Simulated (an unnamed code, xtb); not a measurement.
# Two isomers of CH5NSZn

Structure I: `C[S][Zn][NH2]`, a singlet. Structure II: `C[NH][Zn][SH]`, a singlet. Both are isolated molecules in the gas phase, relaxed with B3LYP-D3(BJ)/def2-SVP.

I (Å):

```yaml
atoms:
  - { symbol: C, position_ang: [1.6785, 1.4875, -1.0205] }
  - { symbol: N, position_ang: [-2.6411, 0.2693, 0.6395] }
  - { symbol: S, position_ang: [0.1303, 1.4046, -2.0214] }
  - { symbol: Zn, position_ang: [-1.3071, 0.7844, -0.4993] }
  - { symbol: H, position_ang: [1.9492, 0.5102, -0.5959] }
  - { symbol: H, position_ang: [1.6102, 2.2315, -0.2140] }
  - { symbol: H, position_ang: [2.4800, 1.7976, -1.7062] }
  - { symbol: H, position_ang: [-2.8746, 0.9116, 1.3962] }
  - { symbol: H, position_ang: [-2.5644, -0.6619, 1.0478] }
```

II (Å):

```xyz
9

C     1.3450    0.6214   -0.6027
N    -0.0108    0.1487   -0.4070
S    -3.3325    2.3725   -0.5170
Zn   -1.5031    1.1876   -0.3813
H     1.9635   -0.1110   -1.1587
H     1.8956    0.8554    0.3342
H     1.3506    1.5453   -1.2056
H    -0.0370   -0.7374    0.0906
H    -3.1790    2.8930    0.7247
```

Problem. Estimate which is lower in electronic energy at CCSD(T)/def2-SVP + ΔMP2/def2-TZVPP, and by roughly how much.

Solution. Not settled: CCSD(T)/def2-SVP + ΔMP2/def2-TZVPP gives E(II) − E(I) = +4.5 kcal/mol, but this leans on the basis-set step: CCSD(T) alone gives +0.5 kcal/mol.

The same difference at several levels:

| level | geometry | E(II) − E(I) (kcal/mol) | departure from the last row (kcal/mol) | job, with rough time for the two |
| --- | --- | --- | --- | --- |
| GFN2-xTB | GFN2-xTB | −5.2 | −9.7 | optimisation |
| HF/STO-3G | GFN2-xTB | −0.9 | −5.4 | single point, 1.6 s |
| r2SCAN-D4/def2-SVP | GFN2-xTB | +3.4 | −1.1 | single point, 3.3 s |
| B3LYP-D3(BJ)/def2-SVP | B3LYP-D3(BJ)/def2-SVP | +1.2 | −3.3 | optimisation, 35 s |
| HF/def2-SVP | B3LYP-D3(BJ)/def2-SVP | −0.8 | −5.3 | part of the CCSD(T) run |
| MP2/def2-SVP | B3LYP-D3(BJ)/def2-SVP | +1.4 | −3.1 | part of the CCSD(T) run |
| CCSD(T)/def2-SVP | B3LYP-D3(BJ)/def2-SVP | +0.5 | −4.0 | single point |
| CCSD(T)/def2-SVP + ΔMP2/def2-TZVPP | B3LYP-D3(BJ)/def2-SVP | +4.5 |  | single point, 29 s |

As drawn, II has 1 C–N, 1 S–H in place of 1 C–S, 1 N–H.

GFN2-xTB, HF/STO-3G, HF/def2-SVP put the two in the other order. CCSD(T)/def2-SVP finds them nearly level. The largest departure from CCSD(T)/def2-SVP + ΔMP2/def2-TZVPP is that of GFN2-xTB, 9.7 kcal/mol. The last row adds to CCSD(T) the change of the MP2 difference between the two basis sets, here +4.0 kcal/mol, a large step that makes the value less sure.

With harmonic frequencies from B3LYP-D3(BJ)/def2-SVP (ideal gas, rigid rotor, one conformer each, 298.15 K, 1 atm): on the last row, ΔE + ΔZPE = +3.6, ΔH = +3.6, ΔG = +3.7 kcal/mol.

The correlated steps freeze 12 core orbitals; the last core shell of Zn is correlated, in a basis made for valence electrons. Mirror images aren't counted in ΔG. Programs: unnamed code, xtb 6.7.1; the last row on 2 threads of Arm Neoverse V2 on a shared host.
